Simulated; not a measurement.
Relaxation of TaCl4 (multiplicity 2). Method: PBE0/def2-TZVP with def2 ECPs, unrestricted as run.

Input:
```yaml
crystal:
  periodic: [false, false, false]
  atoms:
    - { symbol: Ta, position_ang: [-0.0278, -0.0094, -0.0084] }
    - { symbol: Cl, position_ang: [1.3872, -0.6524, -1.65] }
    - { symbol: Cl, position_ang: [0.0382, 0.6071, 2.1567] }
    - { symbol: Cl, position_ang: [-0.4067, 2.0356, -0.7926] }
    - { symbol: Cl, position_ang: [-0.991, -1.9809, 0.2943] }
basis:
  gaussian: { orbitals: def2-TZVP }
hamiltonian:
  xc: pbe0
magnetization:
  spin_polarized: true
  initial_magnetization: 1
relax:
  f_tol: 0.004
  max_steps: 150
  escape_saddle: false
```

Output:

```
[...]
integrals: 0.16 GiB planned
1480 factors; their error is unknown
mean field: 1.99 GiB planned
mean field evaluation 1: about -51632.2645 eV, gradient 1.6e1 eV
mean field evaluation 2: about -51630.2502 eV, gradient 2.7e1 eV
mean field evaluation 4: about -51633.4081 eV, gradient 1.1e0 eV
mean field evaluation 8: about -51633.4199 eV, gradient 4.0e-2 eV
mean field evaluation 16: about -51633.5698 eV, gradient 5.0e-4 eV
mean field -51633.56979446 eV, -1897.4986914557 hartree, gradient 5.3e-5 eV, S^2 0.752942; 4 other end points of the search recorded, 0 dependent functions left out
the calculation of the forces begins
reference -51633.56982865 eV, -1897.4986927124 hartree; 41, 40 occupied and 147, 148 virtual orbitals, 1480 factors
relax step   1: F+E_penalty+E_count = -51633.56979446 eV  Δ(F+E_penalty+E_count) = +0.000e0 eV  max|allowed force component| = 1.272e0 eV/Å  Δτ_max = 0.0000 Å  (56 SCF iters, accepted)
these checks for a lower state are left out or cut short: starts, cluster_reference, orbital_swaps, neighbouring_geometries, increment
integrals: 0.15 GiB planned
1480 factors; their error is unknown
mean field: 1.98 GiB planned
mean field evaluation 32: about -51633.6259 eV, gradient 1.5e-1 eV
mean field -51633.77756754 eV, -1897.5063269758 hartree, gradient 2.0e-5 eV, S^2 0.753159; 0 other end points of the search recorded, 0 dependent functions left out
the calculation of the forces begins
reference -51633.77760086 eV, -1897.5063282000 hartree; 41, 40 occupied and 147, 148 virtual orbitals, 1480 factors
relax step   2: F+E_penalty+E_count = -51633.77756754 eV  Δ(F+E_penalty+E_count) = -2.078e-1 eV  max|allowed force component| = 6.011e-1 eV/Å  Δτ_max = 0.1943 Å  (48 SCF iters, accepted)
these checks for a lower state are left out or cut short: starts, cluster_reference, orbital_swaps, neighbouring_geometries, increment
integrals: 0.16 GiB planned
1480 factors; their error is unknown
mean field: 1.98 GiB planned
mean field -51633.85373254 eV, -1897.5091259877 hartree, gradient 2.3e-5 eV, S^2 0.752964; 0 other end points of the search recorded, 0 dependent functions left out
the calculation of the forces begins
reference -51633.85376533 eV, -1897.5091271927 hartree; 41, 40 occupied and 147, 148 virtual orbitals, 1480 factors
relax step   3: F+E_penalty+E_count = -51633.85373254 eV  Δ(F+E_penalty+E_count) = -7.616e-2 eV  max|allowed force component| = 7.687e-2 eV/Å  Δτ_max = 0.2000 Å  (66 SCF iters, accepted)
these checks for a lower state are left out or cut short: starts, cluster_reference, orbital_swaps, neighbouring_geometries, increment
integrals: 0.16 GiB planned
1480 factors; their error is unknown
mean field: 1.98 GiB planned
mean field -51633.85472329 eV, -1897.5091623970 hartree, gradient 1.6e-5 eV, S^2 0.752969; 0 other end points of the search recorded, 0 dependent functions left out
the calculation of the forces begins
reference -51633.85475614 eV, -1897.5091636042 hartree; 41, 40 occupied and 147, 148 virtual orbitals, 1480 factors
relax step   4: F+E_penalty+E_count = -51633.85472329 eV  Δ(F+E_penalty+E_count) = -9.907e-4 eV  max|allowed force component| = 4.416e-3 eV/Å  Δτ_max = 0.0199 Å  (45 SCF iters, accepted)
these checks for a lower state are left out or cut short: starts, cluster_reference, orbital_swaps, neighbouring_geometries, increment
integrals: 0.16 GiB planned
1480 factors; their error is unknown
mean field: 1.98 GiB planned
mean field evaluation 64: about -51633.8547 eV, gradient 1.1e-5 eV
mean field -51633.85472647 eV, -1897.5091625139 hartree, gradient 1.1e-5 eV, S^2 0.752971; 0 other end points of the search recorded, 0 dependent functions left out
the calculation of the forces begins
reference -51633.85475931 eV, -1897.5091637210 hartree; 41, 40 occupied and 147, 148 virtual orbitals, 1480 factors
relax step   5: F+E_penalty+E_count = -51633.85472647 eV  Δ(F+E_penalty+E_count) = -3.183e-6 eV  max|allowed force component| = 3.040e-4 eV/Å  Δτ_max = 0.0007 Å  (45 SCF iters, accepted)
integrals: 0.16 GiB planned
1480 factors; their error is unknown
mean field: 1.98 GiB planned
mean field evaluation 96: about -51633.7907 eV, gradient 1.0e0 eV
mean field -51633.85472647 eV, -1897.5091625139 hartree, gradient 1.1e-5 eV, S^2 0.752971; 5 other end points of the search recorded, 0 dependent functions left out
the calculation of the forces begins
reference -51633.85475931 eV, -1897.5091637210 hartree; 41, 40 occupied and 147, 148 virtual orbitals, 1480 factors
Total energy: -51633.85475931 eV, -1897.5091637210 hartree
Atom 0 at    -0.000027    -0.000005    -0.000008 Å, force     0.000026    -0.000100    -0.000036 eV/Å
Atom 1 at     1.643550    -0.634914    -1.444994 Å, force     0.000304    -0.000004    -0.000127 eV/Å
Atom 2 at     0.365842     0.548067     2.181321 Å, force     0.000124     0.000095     0.000237 eV/Å
Atom 3 at    -0.727860     1.964125    -0.897168 Å, force    -0.000161     0.000161    -0.000079 eV/Å
Atom 4 at    -1.281604    -1.877273     0.160849 Å, force    -0.000293    -0.000153     0.000005 eV/Å
Dipole moment:    -0.000004    -0.000005    -0.000007 e Å
```

Vibrations at the relaxed geometry, end of the output:

```
integrals: 0.16 GiB planned
1480 factors; their error is unknown
mean field: 1.98 GiB planned
mean field -51633.85472439 eV, -1897.5091624376 hartree, gradient 2.4e-6 eV, S^2 0.752971; 0 other end points of the search recorded, 0 dependent functions left out
the calculation of the forces begins
reference -51633.85475724 eV, -1897.5091636446 hartree; 41, 40 occupied and 147, 148 virtual orbitals, 1480 factors
Total energy: -51633.85476008 eV, -1897.5091637493 hartree
Atom 0 at    -0.000027    -0.000005    -0.000008 Å, force     0.000007     0.000019     0.000038 eV/Å
Atom 1 at     1.643550    -0.634914    -1.444994 Å, force     0.000262    -0.000069    -0.000120 eV/Å
Atom 2 at     0.365842     0.548067     2.181321 Å, force     0.000143     0.000033     0.000265 eV/Å
Atom 3 at    -0.727860     1.964125    -0.897168 Å, force    -0.000184     0.000181    -0.000151 eV/Å
Atom 4 at    -1.281604    -1.877273     0.160849 Å, force    -0.000228    -0.000164    -0.000032 eV/Å
Dipole moment:    -0.000005    -0.000004    -0.000007 e Å
Vibrations: 73.50 93.71 106.39 106.39 125.01 391.63 398.02 405.07 405.07 cm⁻¹, zero-point energy 0.130481 eV
```

Outcome: the intended bonds are there, in a shape that is four-coordinate with largest angles of 124° and 124°; minimum. Spin–orbit coupling is left out, which matters for heavy atoms. No other multiplicity that converged ends lower. <S²> = 0.75. Bonds are judged by distance (1.2 times the sum of covalent radii, 1.32 for bridging hydrogen, 1.5 where pieces are held stiffly; atoms across a flat four-ring of two O, N, S or halogen bridges, and doubly bridged s-block atoms, are not joined).
